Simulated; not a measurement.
The numbers below are computed, except where a source is named.
All-electron atom: Ru in [Ar] 3d10 4s2 4p5 4d7 5s1 4f1 (not the ground configuration). Level of theory: Dirac Kohn-Sham, LDA (Slater exchange, Perdew-Wang correlation), spin-unpolarised, spherical densities, finite nucleus; open shells are shared between the two j in proportion to 2j + 1; Fermi nuclear charge, rms radius 4.4809 fm (a radial shooting solver on a logarithmic mesh with Libxc functionals).

Unscreened Slater integrals over Kohn-Sham orbitals (eV). Large and small components are both included.

\begin{tabular}{lr}
integral & value \\ \hline
F0(4f7/2,4f7/2) & 1.4188 \\
F2(4f7/2,4f7/2) & 0.82477 \\
F4(4f7/2,4f7/2) & 0.56163 \\
F6(4f7/2,4f7/2) & 0.41973 \\
F0(4f7/2,4f5/2) & 1.4188 \\
F2(4f7/2,4f5/2) & 0.82477 \\
F4(4f7/2,4f5/2) & 0.56163 \\
G2(4f7/2,4f5/2) & 0.82476 \\
G4(4f7/2,4f5/2) & 0.56163 \\
G6(4f7/2,4f5/2) & 0.41973 \\
F0(4f7/2,5s1/2) & 1.7355 \\
G3(4f7/2,5s1/2) & 0.0056657 \\
F0(4f7/2,4d5/2) & 1.7360 \\
F2(4f7/2,4d5/2) & 0.030761 \\
F4(4f7/2,4d5/2) & 0.0024945 \\
G1(4f7/2,4d5/2) & 0.0012241 \\
G3(4f7/2,4d5/2) & 0.00067252 \\
G5(4f7/2,4d5/2) & 0.00045332 \\
F0(4f5/2,4f5/2) & 1.4188 \\
F2(4f5/2,4f5/2) & 0.82477 \\
F4(4f5/2,4f5/2) & 0.56163 \\
F0(4f5/2,5s1/2) & 1.7355 \\
G3(4f5/2,5s1/2) & 0.0056663 \\
F0(4f5/2,4d5/2) & 1.7360 \\
F2(4f5/2,4d5/2) & 0.030762 \\
F4(4f5/2,4d5/2) & 0.0024949 \\
G1(4f5/2,4d5/2) & 0.0012245 \\
G3(4f5/2,4d5/2) & 0.00067272 \\
G5(4f5/2,4d5/2) & 0.00045345 \\
F0(5s1/2,5s1/2) & 8.4958 \\
F0(5s1/2,4d5/2) & 10.242 \\
G2(5s1/2,4d5/2) & 1.9649 \\
F0(4d5/2,4d5/2) & 16.042 \\
F2(4d5/2,4d5/2) & 7.9071 \\
F4(4d5/2,4d5/2) & 5.1334 \\
\end{tabular}

Cost: the run behind this took 0.14 s (wall time) on one thread (processor not recorded).
